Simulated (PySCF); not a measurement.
Constitutional and geometric isomers with formula C2H6BN. Isolated molecules, 0 K electronic values unless said otherwise. One relaxed conformer stands for each flexible species; it need not be the lowest. Strings in code marks are SMILES.

The numbers are results of PySCF with PBE-D3(BJ)/def2-TZVP // B3LYP-D3(BJ)/def2-TZVP, not measurements. Excitations are Tamm–Dancoff values on a coarser integration grid. The basis has no diffuse functions, so Rydberg states are missing or too high.

| species | brightest of the four lowest singlets (TDA) (eV) | S1 excitation (TDA) (eV) | HOMO–LUMO gap (eV) | S1–T1 gap (TDA) (eV) | S1 oscillator strength |
|---|---|---|---|---|---|
| `B1C[C@@H]1N` | – | 3.22 | 3.04 | 0.47 | 0.006 |
| `B(N)C=C` (C–C–B–N torsion 180°) | 6.30 | 5.73 | 4.72 | 1.78 | 0.000 |
| `C=BNC` | 6.09 | 4.72 | 4.57 | 0.54 | 0.047 |
| `C(=N\C)/B` | – | 3.01 | 2.87 | 0.29 | 0.005 |
| `C(=N/C)/B` | 5.37 | 2.31 | 2.04 | 0.61 | 0.001 |
| `[H]/B=C(\C)N` | 5.44 | 1.84 | 1.76 | 0.54 | 0.001 |
| `[H]/N=C(\B)C` | – | 3.85 | 3.23 | 1.03 | 0.044 |
| `N/C=C/B` | 5.56 | 5.24 | 3.79 | 1.96 | 0.000 |
| `B/C=C\N` | 4.89 | 4.89 | 3.34 | 2.04 | 0.371 |
| `C(/CB)=N/[H]` | – | 3.54 | 3.40 | 0.22 | 0.028 |
| `B=NCC` | – | 6.34 | 6.31 | 0.94 | 0.000 |
| `C=NBC` | 6.04 | 4.64 | 4.44 | 0.56 | 0.000 |
